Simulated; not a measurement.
Md4+, 97 electrons, occupied as [Rn] 5f11.

Calculated with a radial shooting solver on a logarithmic mesh with Libxc functionals: Dirac Kohn-Sham, PBE, spin-unpolarised, spherical densities, finite nucleus; open shells are shared between the two j in proportion to 2j + 1; Fermi nuclear charge, rms radius 5.89 fm (estimated from 0.836 A^(1/3) + 0.57 fm).

Energy parts (eV):
| part | energy |
|---|---|
| total | -974379.88 |
| kinetic | 1263179.11 |
| electron-nucleus | -2575988.15 |
| Hartree | 353946.31 |
| exchange-correlation | -15517.16 |

Orbitals (lengths in bohr, moments of r in powers of bohr; <r^-3> diverges for s and p1/2; r(max) is where P^2 peaks; r(90%) holds 90 % of the orbital's charge):
\begin{tabular}{lrrrrrrr}
orbital & occ. & eigenvalue (eV) & r(90%) & <1/r> & r(max) & <r^-3> & small-component weight \\ \hline
1s1/2 & 2 & -145813.0 & 0.0221 & 146.4 & 0.006779 & - & 1.59e-01 \\
2s1/2 & 2 & -28289.46 & 0.0777 & 37.89 & 0.04183 & - & 3.82e-02 \\
2p1/2 & 2 & -27416.21 & 0.0666 & 37.99 & 0.02891 & - & 3.85e-02 \\
2p3/2 & 4 & -21258.08 & 0.0819 & 25.42 & 0.03909 & 49880 & 3.11e-02 \\
3s1/2 & 2 & -7381.652 & 0.189 & 13.61 & 0.1188 & - & 1.33e-02 \\
3p1/2 & 2 & -6971.362 & 0.181 & 13.55 & 0.1092 & - & 1.33e-02 \\
3p3/2 & 4 & -5518.204 & 0.209 & 10.21 & 0.1292 & 12900 & 1.11e-02 \\
3d3/2 & 4 & -4872.444 & 0.186 & 10.11 & 0.09855 & 2318 & 1.10e-02 \\
3d5/2 & 6 & -4595.449 & 0.194 & 9.509 & 0.1037 & 1678 & 1.05e-02 \\
4s1/2 & 2 & -2012.708 & 0.393 & 5.839 & 0.2633 & - & 5.00e-03 \\
4p1/2 & 2 & -1820.251 & 0.393 & 5.737 & 0.2583 & - & 4.91e-03 \\
4p3/2 & 4 & -1423.977 & 0.448 & 4.594 & 0.2959 & 3585 & 4.07e-03 \\
4d3/2 & 4 & -1120.364 & 0.449 & 4.422 & 0.2824 & 616.9 & 3.85e-03 \\
4d5/2 & 6 & -1050.417 & 0.464 & 4.209 & 0.2927 & 433.0 & 3.66e-03 \\
4f5/2 & 6 & -650.3750 & 0.456 & 3.974 & 0.2437 & 112.9 & 3.31e-03 \\
4f7/2 & 8 & -630.8252 & 0.463 & 3.894 & 0.2481 & 104.2 & 3.24e-03 \\
5s1/2 & 2 & -500.9194 & 0.784 & 2.657 & 0.5345 & - & 1.75e-03 \\
5p1/2 & 2 & -420.6511 & 0.813 & 2.547 & 0.5445 & - & 1.65e-03 \\
5p3/2 & 4 & -316.9478 & 0.928 & 2.109 & 0.6188 & 932.5 & 1.33e-03 \\
5d3/2 & 4 & -199.2729 & 1.03 & 1.892 & 0.6530 & 138.6 & 1.11e-03 \\
5d5/2 & 6 & -183.8979 & 1.07 & 1.807 & 0.6760 & 95.37 & 1.04e-03 \\
6s1/2 & 2 & -107.1490 & 1.70 & 1.126 & 1.110 & - & 4.44e-04 \\
6p1/2 & 2 & -82.1859 & 1.89 & 1.014 & 1.193 & - & 3.67e-04 \\
6p3/2 & 4 & -64.3962 & 2.22 & 0.8344 & 1.391 & 151.8 & 2.66e-04 \\
5f5/2 & 4.71429 & -53.6941 & 1.54 & 1.334 & 0.7873 & 14.49 & 6.04e-04 \\
5f7/2 & 6.28571 & -51.3009 & 1.59 & 1.298 & 0.8031 & 13.02 & 5.77e-04 \\
\end{tabular}

The highest occupied level is 5f7/2 at -51.301 eV. For comparison, the ionisation energy in NIST's Atomic Spectra Database is 54 eV (theoretical). In exact Kohn-Sham theory the highest level is minus the ionisation energy, but local and semilocal functionals leave it too shallow, through self-interaction and a potential that decays too fast; potentials with the right tail come closer. The electron density at the nucleus is 1.328e+07 e/bohr^3.

Beside tabulated values, note that spin-unpolarised runs miss the spin-polarisation part of the exchange energy of open shells.

Cost: the calculation behind this took 0.23 s (wall time) on one thread (processor not recorded).
